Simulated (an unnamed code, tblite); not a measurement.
Cost and result up the ladder for the cluster In3N4⁻ (the lowest singlet isomer of a short search) (7 atoms). The state is a singlet with charge -1. Geometry: B3LYP-D4/def2-SVPD.

```xyz
7

In    0.088    0.141   -2.659
In    1.656   -1.630    1.303
In   -1.750    1.482    1.355
N     0.002    0.002    0.000
N    -0.043   -0.069    1.325
N    -0.825    0.813   -0.649
N     0.873   -0.738   -0.675
```

The unnamed code on 4 threads of Arm Neoverse V2 on a shared host; xTB runs through tblite. Times are rough, summed over both states, and most runs start from the orbitals of an earlier one. CAM-B3LYP-D4/def2-TZVPD serves as the yardstick here, not as an exact answer. The other state is a quintet at its own geometry, which has other bonds, so the gap mixes isomer and spin.

In the def2 sets In takes a core potential; there is no spin–orbit coupling. The xTB rows come from tblite. Correlated methods freeze 16 core orbitals; core or outer-core shells of In are correlated, in sets that lack core-valence functions. HOMO above LUMO, or a gap near zero within one spin, warns that the state may not be the lowest or that an electron is smeared out. The structure comes from a short search, and lower isomers may exist.

Run but left out: MP2/def2-TZVPD (quintet: ⟨S²⟩ 6.28, where a pure state has 6.00).

Correlated methods converge slowly with the basis.

xTB has no spin-polarisation term.

```json
{"level": "GFN1-xTB", "functions": "43"}
{"level": "GFN2-xTB", "functions": "43"}
{"level": "PBE-D4/def2-TZVPD", "functions": "316", "wall time": "20 s"}
{"level": "r2SCAN-D4/def2-TZVPD (with forces)", "functions": "316", "wall time": "43 s"}
{"level": "PBE0-D4/def2-TZVPD", "functions": "316", "wall time": "49 s"}
{"level": "CAM-B3LYP-D4/def2-TZVPD", "functions": "316", "wall time": "76 s"}
{"level": "PBE-QIDH/def2-TZVPD", "functions": "316", "wall time": "77 s"}
```

(1) Estimate what each level gives for the quintet − singlet (eV).

Results:

(1) 
| level | quintet − singlet (eV) | difference from CAM-B3LYP-D4/def2-TZVPD (eV) | remarks |
| --- | --- | --- | --- |
| GFN1-xTB | 5.40 | 0.72 | – |
| GFN2-xTB | 7.47 | 2.80 | – |
| PBE-D4/def2-TZVPD | 4.16 | -0.51 | HOMO above zero (quintet), gap within one spin near zero (quintet) |
| r2SCAN-D4/def2-TZVPD (with forces) | 4.18 | -0.50 | HOMO above zero (quintet), gap within one spin near zero (quintet) |
| PBE0-D4/def2-TZVPD | 4.37 | -0.31 | HOMO above zero (quintet) |
| CAM-B3LYP-D4/def2-TZVPD | 4.68 | 0.00 | – |
| PBE-QIDH/def2-TZVPD | 5.30 | 0.63 | spin-contaminated (⟨S²⟩ 6.13) (quintet) |
